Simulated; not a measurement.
Gas-phase electronic energies from the program, PBE0-D4/def2-TZVP geometries. CCSD(T)/CBS is the MP2 limit (def2-TZVPP, def2-QZVPP) plus CCSD(T) − MP2 in def2-TZVPP, frozen cores. Functionals use def2-TZVPP. For Br outer-core shells are correlated without core-valence functions, which leaves a few kJ/mol of doubt a bond. Scalar relativity is left out up to krypton. One conformer a species, not always the lowest.

Consider the redistribution: `O[Si](S)(Cl)Br` + `CB1C=C1` → `C[Si](O)(S)Cl` + `BrB1C=C1`.

| species | B2PLYP energy (Eh) |
| --- | --- |
| `O[Si](S)(Cl)Br` | -3797.92710 |
| `CB1C=C1` | -142.04025 |
| `C[Si](O)(S)Cl` | -1264.00924 |
| `BrB1C=C1` | -2675.95345 |

(1) Work out ΔE.

Largest T1 diagnostic among the species: 0.010.

Answers

(1) ΔE = (-1264.00924) + (-2675.95345) − (-3797.92710) − (-142.04025) = 0.00466 Eh = +2.9 kcal/mol. CCSD(T)/CBS gives +3.1 kcal/mol.

In def2-TZVPP, CCSD(T) changes the Hartree–Fock value by −1.7 kcal/mol (the triples alone add −0.2 kcal/mol) and MP2 changes it by −1.3 kcal/mol.

Wall-clock times of runs on species here (6 to 10 atoms): PBE0-D4/def2-TZVPP single point (4 runs), 1.6 to 2.9 s each; PBE0-D4/def2-TZVP vibrational analysis (3 runs), 53 to 82 s each. They ran on 2 to 4 threads of various AMD EPYC, Arm Neoverse and Intel Xeon processors. The hosts were shared, and the program was a development build.
